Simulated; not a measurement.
Sc4+, 17 electrons, occupied as [Ne] 3p5 4s2 (not the ground configuration).

All-electron calculation, Dirac Kohn-Sham, PBE, spin-unpolarised, spherical densities, finite nucleus; open shells fill j = l - 1/2 first; Fermi nuclear charge, rms radius 3.5459 fm. Program: a radial shooting solver on a logarithmic mesh with Libxc functionals.

Energy parts (eV):
part                      energy
total                 -20523.064
kinetic                20707.430
electron-nucleus      -47580.580
Hartree                 7339.143
exchange-correlation    -989.057

Orbitals (lengths in bohr, moments of r in powers of bohr):
| orbital | occ. | eigenvalue (eV) | <r^4> |
|---|---|---|---|
| 1s1/2 | 2 | -4480.878 | 0.0001325 |
| 2s1/2 | 2 | -555.5905 | 0.03391 |
| 2p1/2 | 2 | -472.9878 | 0.02717 |
| 2p3/2 | 4 | -468.3173 | 0.02796 |
| 3s1/2 | 0 | -122.3761 | 1.968 |
| 3p1/2 | 2 | -99.9462 | 2.446 |
| 3p3/2 | 3 | -99.2807 | 2.495 |
| 3d3/2 | 0 | -65.4391 | 3.676 |
| 3d5/2 | 0 | -65.3642 | 3.692 |
| 4s1/2 | 2 | -42.2032 | 50.73 |

The highest occupied level is 4s1/2 at -42.203 eV. The configuration is held as typed, so some empty levels lie below it. The electron density at the nucleus is 7205 e/bohr^3.

Run on one thread of a shared host, so times are rough (Arm Neoverse N1): 0.09 s of CPU time, 0.09 s wall, 13 iterations on 2189 mesh points.
